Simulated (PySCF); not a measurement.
# Structure from NMR data

An unknown has the formula C₆H₇N₃. Its calculated NMR data are:

1H NMR (500 MHz, computed): δ 3.89 (s, 3H), 2.49 (s, 1H), 2.48 (s, 3H).

13C{1H} NMR (computed): δ 155.8 (C), 149.0 (C), 85.5 (CH), 81.0 (C), 36.0 (CH3), 13.9 (CH3).

PySCF 2.14.0 with density-fitted response routines calculation with coordinates at the GFN2-xTB level and shielding tensors at PBE0/pcSseg-1 (GIAO); no relativistic terms, no solvent, one averaged value for each set of equivalent atoms, single conformer.

References, each an isolated molecule treated in the same way: 1H (σ = 31.72 ppm), 13C (σ = 186.93 ppm) against TMS.

Question: Choose the structure that fits.
A. C#Cc1nnn(C)c1C
B. C#CCn1cc(C)nn1
C. c1nncc(C2CC2)n1
D. CCn1nccc1C#N
E. C#Cc1nc(C)n(C)n1
F. C#CCn1ncc(C)n1

Answer: E. 

- Rings plus π bonds: 5 (1 ring in the answer).
- 6 carbon signals for 6 carbons: no two carbons are equivalent.
- Carbon types of the structure: 3 × C, 1 × CH, 2 × CH3, which accounts for all hydrogens.
- δC 155.8, 149.0: substituted aromatic carbon next to a ring nitrogen.
- δC 85.5: terminal alkyne carbon; sp carbons lie upfield of alkene carbons because the cylindrical π system leaves one tensor component strongly shielded.
- δC 81.0: alkyne carbon; the triple bond shields along its axis, which puts it between sp3 and sp2 carbons.
- δC 13.9: methyl carbon on an aromatic ring; saturated and bonded to C and H only.
- δH 2.48: hydrogen on a methyl carbon on an aromatic ring; benzylic-type position, deshielded by the ring.

The others: C#CCn1cc(C)nn1 would give 4 signals for carbon-bound and other non-exchanging H, not 3; C#Cc1nnn(C)c1C has carbons computed at 145.3, 133.6, 91.2, 79.5, 34.8, 10.5; C#CCn1ncc(C)n1 would give 4 signals for carbon-bound and other non-exchanging H, not 3; CCn1nccc1C#N would give 4 signals for carbon-bound and other non-exchanging H, not 3; c1nncc(C2CC2)n1 would give 5 carbon signals, not 6.

Shifts are as computed. Against solution values, carbons near 30 ppm lie about +3 ppm off and those near 130 ppm about +5 ppm. Of 1211 compounds with measured shifts, 218 miss one by over three times the rms of a fit or turn the order of signals round; such compounds aren't used in these exercises. Multiplicities follow the n + 1 count of equivalent neighbours, as no J values were calculated; m marks all less simple cases, F and P coupling included.

Run times: 6 timed runs behind this (PBE0/pcSseg-1 NMR shielding; inputs of 16 atoms) took 27 to 81 s of wall time each (median 43 s), on one thread of various Arm Neoverse and Intel Xeon processors (where recorded). Some hosts were shared, so the times are rough.
